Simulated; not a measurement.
The numbers below are computed, except where a source is named.
All-electron atom: Lr III in [Rn] 5f14 7s1.

Code: a radial shooting solver on a logarithmic mesh with Libxc functionals. Model: non-relativistic Kohn-Sham, LDA (Slater exchange, Perdew-Wang correlation), spin-polarised, spherical densities, point nucleus; open shells are filled with parallel spins first (spin-orbit coupling, left out, can overturn this in heavy ions); relativity is left out, which matters for an element this heavy.

Energy parts (Ry):
part                        energy
total                  -67101.6493
kinetic                 67085.2363
electron-nucleus      -159171.1611
Hartree                 26010.2476
exchange-correlation    -1025.9721

Orbitals (lengths in bohr, moments of r in powers of bohr; r(90%) holds 90 % of the orbital's charge):
\begin{tabular}{lrrrr}
orbital & occ. & eigenvalue (Ry) & <r> & r(90%) \\ \hline
1s up & 1 & -9331.206 & 0.01468 & 0.0261 \\
1s down & 1 & -9331.205 & 0.01468 & 0.0261 \\
2s up & 1 & -1656.579 & 0.06116 & 0.0935 \\
2s down & 1 & -1656.579 & 0.06116 & 0.0935 \\
2p up & 3 & -1609.285 & 0.05149 & 0.0829 \\
2p down & 3 & -1609.285 & 0.05149 & 0.0829 \\
3s up & 1 & -433.5229 & 0.1509 & 0.219 \\
3s down & 1 & -433.5226 & 0.1509 & 0.219 \\
3p up & 3 & -409.7088 & 0.1427 & 0.212 \\
3p down & 3 & -409.7085 & 0.1427 & 0.212 \\
3d up & 5 & -365.0589 & 0.1231 & 0.189 \\
3d down & 5 & -365.0586 & 0.1231 & 0.189 \\
4s up & 1 & -116.2472 & 0.3159 & 0.448 \\
4s down & 1 & -116.2466 & 0.3159 & 0.448 \\
4p up & 3 & -104.7985 & 0.3135 & 0.450 \\
4p down & 3 & -104.7980 & 0.3135 & 0.450 \\
4d up & 5 & -83.28676 & 0.3059 & 0.449 \\
4d down & 5 & -83.28622 & 0.3059 & 0.449 \\
4f up & 7 & -53.09638 & 0.2859 & 0.436 \\
4f down & 7 & -53.09590 & 0.2859 & 0.436 \\
5s up & 1 & -26.39458 & 0.6327 & 0.890 \\
5s down & 1 & -26.39360 & 0.6327 & 0.890 \\
5p up & 3 & -21.63673 & 0.6531 & 0.926 \\
5p down & 3 & -21.63567 & 0.6531 & 0.926 \\
5d up & 5 & -13.12459 & 0.7070 & 1.02 \\
5d down & 5 & -13.12327 & 0.7070 & 1.02 \\
5f up & 7 & -2.87760 & 0.9209 & 1.44 \\
5f down & 7 & -2.87509 & 0.9202 & 1.44 \\
6s up & 1 & -4.49415 & 1.435 & 2.04 \\
6s down & 1 & -4.48846 & 1.433 & 2.04 \\
6p up & 3 & -3.17105 & 1.607 & 2.32 \\
6p down & 3 & -3.16189 & 1.601 & 2.31 \\
7s up & 1 & -1.16767 & 3.490 & 4.94 \\
7s down & 0 & -1.10400 & 3.505 & 4.99 \\
\end{tabular}

The highest occupied level is 7s up at -15.887 eV. Virial ratio -V/T = 2.00024. The spin density at the nucleus is 18.58 e/bohr^3 (1s 0.03, 2s 0.01, 3s 0.00, 4s 0.00, 5s -0.01, 6s -0.27, 7s 18.82).

Run time: the run behind this took 0.52 s on one thread (processor not recorded).
